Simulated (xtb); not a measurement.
Si(CCH)2(Cl)(F) (C4H2ClFSi), SMILES C#C[Si](F)(Cl)C#C. All values are semi-empirical tight-binding results from xtb (GFN2-xTB unless named), good for trends rather than for accurate numbers. Geometry: GFN2-xTB. This is a generated structure with no PubChem entry under its InChIKey; it may be hypothetical.

Question: Estimate the properties. (An estimate is asked for; the answer gives what the named calculation found.)

Answer: 
The point group as xtb finds it comes out as Cs. The orbital gap comes out as 5.16 eV and the dipole moment is 2.16 D. The zero-point energy comes out as 26.2 kcal/mol and the G − E(el) at 298.15 K (modified RRHO) is 4.5 kcal/mol. The static polarisability (D4 model) is 83.9 bohr³, the solvation energy, GFN2-xTB/ALPB(water) is -2.4 kcal/mol and the solvation energy, GFN2-xTB/ALPB(benzene) is -5.7 kcal/mol.
